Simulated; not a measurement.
Results of a calculation; reference values are marked as such.
Correlation energies from several functionals, in hartree. Species: Mn2+ [Ar] 3d5; Bk4+ [Rn] 5f7; Rf2+ [Rn] 5f14 7s2. Level of theory: non-relativistic Kohn-Sham, exchange-only PBE, spin-polarised, spherical densities, point nucleus (a radial shooting solver on a logarithmic mesh with Libxc functionals). Every spin shell is full or empty, so the densities are truly spherical. Functionals are evaluated on that one density, not self-consistently.

| functional | Mn2+ | Bk4+ | Rf2+ |
|---|---|---|---|
| PW92 | -1.9745 | -10.083 | -11.118 |
| VWN5 | -1.9845 | -10.123 | -11.161 |
| Chachiyo | -1.9363 | -9.9734 | -11.008 |
| PBE | -1.0035 | -6.0048 | -6.6907 |
| PBEsol | -1.1555 | -6.6968 | -7.4465 |
| LYP | -1.0325 | -5.1593 | -5.7068 |
| P86 | -1.1347 | -6.7295 | -7.4916 |
| PW91 | -1.0965 | -6.4359 | -7.1577 |
| AM05 | -1.8118 | -9.5428 | -10.535 |
| OP (B88) | -0.99629 | -5.0852 | -5.6221 |
| TPSS | -1.0068 | -6.0021 | -6.6883 |
| revTPSS | -1.0241 | -6.0443 | -6.7357 |
| r2SCAN | -1.0077 | -6.0644 | -6.7691 |
| B95 | -1.1899 | -7.5363 | -8.3961 |
| Tao-Mo | -0.94600 | -5.8914 | -6.5733 |

Timing: 3 timed runs behind this took 0.13 to 0.31 s of wall time each, on one thread (processor not recorded).
